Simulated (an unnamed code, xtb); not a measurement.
One start relaxed at several levels (xtb for GFN2-xTB, else the unnamed code in def2-TZVP; the unnamed code runs restricted): C2H11NSi2 (intended: SMILES C[SiH2]NC[SiH3]), all coordinates scaled by 1.20.

```xyz
16

C     -0.9446    -2.0881     2.4997
Si     0.3261    -0.7470     1.2344
N     -0.4644    -0.7049    -0.7782
C      0.5926     0.1694    -1.8833
Si     0.3540     2.4161    -1.7434
H     -0.4596    -2.1182     3.7390
H     -0.9363    -3.3175     1.9891
H     -2.1923    -1.6246     2.5217
H      0.3093     0.8758     1.9252
H      1.9784    -1.3659     1.2134
H     -1.5973    -0.1658    -0.7512
H      1.8711    -0.1628    -1.6959
H      0.2780    -0.1814    -3.1288
H      1.3338     3.1823    -2.9944
H     -1.3405     2.8450    -1.9836
H      0.8918     2.9876    -0.1638
```
Charge 0, spin multiplicity 1.

Bonds are judged by distance (1.2 times the sum of covalent radii, 1.32 for bridging hydrogen, 1.5 where pieces are held stiffly; atoms across a flat four-ring of two O, N, S or halogen bridges, and doubly bridged s-block atoms, are not joined).

| level | first stationary point | lowering from it (kcal/mol) | final structure | point group | C–N bonds (Å) | C–Si bonds (Å) | N–Si bonds (Å) | lowest mode (cm⁻¹) | rough cost (core-s, shared machine) |
|---|---|---|---|---|---|---|---|---|---|
| GFN2-xTB | minimum | 0.0 | same bonds | C1 | 1.449 | 1.892 to 1.910 | 1.715 | 51 | - |
| PBE | minimum | 0.0 | same bonds | C1 | 1.466 | 1.877 to 1.905 | 1.736 | 35 | 600 |
| PBE0 | very flat minimum (lowest mode 17 cm⁻¹; its symmetry is not resolved) | 0.0 | same bonds | C1 | ? | ? | ? | 17 | 1000 |

Question: Estimate the withheld PBE0 entries.

Answer: 
- PBE0, C–N bonds (Å): 1.454
- PBE0, C–Si bonds (Å): 1.865 to 1.890
- PBE0, N–Si bonds (Å): 1.719

GFN2-xTB: Another start of this set ends 18.3 kcal/mol lower at this level (C[SiH2]N[SiH2]C; C1).
PBE: Another start of this set ends 34.8 kcal/mol lower at this level (C[SiH2]N[SiH2]C; C1).
PBE0: Another start of this set ends 36.2 kcal/mol lower at this level (C[SiH2]N[SiH2]C; C1).
